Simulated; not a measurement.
Values are calculated unless marked as measured or tabulated.
All-electron atom: the ytterbium ion Yb+ in [Xe] 4f14 6s1 (the NIST ground configuration). Code: a radial shooting solver on a logarithmic mesh with Libxc functionals. Model: Dirac Kohn-Sham, PW91, spin-unpolarised, spherical densities, finite nucleus; Fermi nuclear charge, rms radius 5.3108 fm.

Unscreened Slater integrals over Kohn-Sham orbitals (hartree). Large and small components are both included. Empty in this configuration: 5d3/2.

\begin{tabular}{lr}
integral & value \\ \hline
F0(4f7/2,4f7/2) & 1.1997 \\
F2(4f7/2,4f7/2) & 0.55126 \\
F4(4f7/2,4f7/2) & 0.34251 \\
F6(4f7/2,4f7/2) & 0.24552 \\
F0(4f7/2,6s1/2) & 0.33214 \\
G3(4f7/2,6s1/2) & 0.012342 \\
F0(4f7/2,4f5/2) & 1.2144 \\
F2(4f7/2,4f5/2) & 0.55913 \\
F4(4f7/2,4f5/2) & 0.34761 \\
G2(4f7/2,4f5/2) & 0.55749 \\
G4(4f7/2,4f5/2) & 0.34664 \\
G6(4f7/2,4f5/2) & 0.24854 \\
F0(4f7/2,5p3/2) & 0.73178 \\
F2(4f7/2,5p3/2) & 0.24108 \\
G2(4f7/2,5p3/2) & 0.12950 \\
G4(4f7/2,5p3/2) & 0.097721 \\
F0(4f7/2,5d3/2) & 0.44859 \\
F2(4f7/2,5d3/2) & 0.092913 \\
G3(4f7/2,5d3/2) & 0.036690 \\
G5(4f7/2,5d3/2) & 0.026834 \\
F0(6s1/2,6s1/2) & 0.25453 \\
F0(6s1/2,4f5/2) & 0.33267 \\
G3(6s1/2,4f5/2) & 0.011676 \\
F0(6s1/2,5p3/2) & 0.31694 \\
G1(6s1/2,5p3/2) & 0.027325 \\
F0(6s1/2,5d3/2) & 0.28069 \\
G2(6s1/2,5d3/2) & 0.10380 \\
F0(4f5/2,4f5/2) & 1.2294 \\
F2(4f5/2,4f5/2) & 0.56734 \\
F4(4f5/2,4f5/2) & 0.35294 \\
F0(4f5/2,5p3/2) & 0.73571 \\
F2(4f5/2,5p3/2) & 0.23868 \\
G2(4f5/2,5p3/2) & 0.12508 \\
G4(4f5/2,5p3/2) & 0.094957 \\
F0(4f5/2,5d3/2) & 0.44973 \\
F2(4f5/2,5d3/2) & 0.090710 \\
G1(4f5/2,5d3/2) & 0.047611 \\
G3(4f5/2,5d3/2) & 0.034705 \\
F0(5p3/2,5p3/2) & 0.60784 \\
F2(5p3/2,5p3/2) & 0.32472 \\
F0(5p3/2,5d3/2) & 0.41690 \\
F2(5p3/2,5d3/2) & 0.17788 \\
G1(5p3/2,5d3/2) & 0.20006 \\
G3(5p3/2,5d3/2) & 0.12042 \\
F0(5d3/2,5d3/2) & 0.33400 \\
F2(5d3/2,5d3/2) & 0.16196 \\
\end{tabular}

Timing: the run behind this needed 0.28 s (wall time) on one thread (processor not recorded).
